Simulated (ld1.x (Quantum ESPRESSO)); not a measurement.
# What one change does to a pseudopotential (plutonium, TM)

plutonium, norm-conserving Troullier–Martins (Kleinman–Bylander form), made with ld1.x (Quantum ESPRESSO) 7.5 (BLYP, scalar-relativistic). Core [Rn], reference 5f6 6d0 7s1 7p1. Waves: 7p (bound): rc 4.20 bohr; 6d (bound, empty): rc 2.75 bohr; 5f (bound): rc 1.85 bohr; 7s (bound): rc 2.85 bohr. Local part: the s channel. Core correction: Bessel-smoothed model core inside 1.70 bohr.

Change: all radii but the core radius scaled by about 0.92 (s 2.62, p 3.84, d 2.52, f 1.70 bohr).

Cutoffs: the cutoffs (Ry, on a coarse ladder) from which the occupation-weighted sum of valence levels, in a spherical-Bessel basis at the reference potential, stays within 10 and 1 mRy of its value at 400 Ry; they do not see the model core or the augmentation charge, which bear on the density cutoff. Errors are all-electron minus pseudo energies relative to the spin-unpolarised reference configuration.

Problem. What does the change do?

Solution. The potential gets neither clearly harder nor softer (90 Ry and 110 Ry → 100 Ry and 110 Ry); the f channel sets the loose cutoff, while the largest relative change is in s, which becomes harder; of the 7 tests that both files solve, the error grows in 0 and shrinks in 4 by more than 15 % and 0.3 meV (median size 12.4 → 10.3 meV); neither file shows a bound ghost. Less of the atom is replaced, so other configurations are described better.

```tsv
quantity	base	changed
cutoff, loose	90 Ry	100 Ry
cutoff, tight	110 Ry	110 Ry
loose cutoff by channel (10 mRy a level)	p 6 Ry, f 80 Ry, s 6 Ry	p 6 Ry, f 90 Ry, s 8 Ry
bound ghosts	none	none
error for 5f6 6d0 7s2 7p0, meV [ΔE -3.05 eV]	-3.7	-1.0
error for 5f6 6d0 7s1 7p0, meV [ΔE 3.25 eV]	-4.0	-4.1
error for 5f6 6d0 7s0 7p0, meV [ΔE 15.08 eV]	-35	-34
error for 5f6 6d0 7s0 7p2, meV [ΔE 3.38 eV]	-12	-10
error for 5f6 6d0 7s1.5 7p0, meV [ΔE -0.55 eV]	-2.7	-2.2
error for 5f7 6d0 7s0 7p0, meV [ΔE 5.55 eV]	-553	-512
error for 5f5 6d1 7s1 7p0, meV [ΔE 5.53 eV]	-404	-329
```

Two timed runs behind this needed 2.7 s of wall time each, on one thread (processor not recorded).
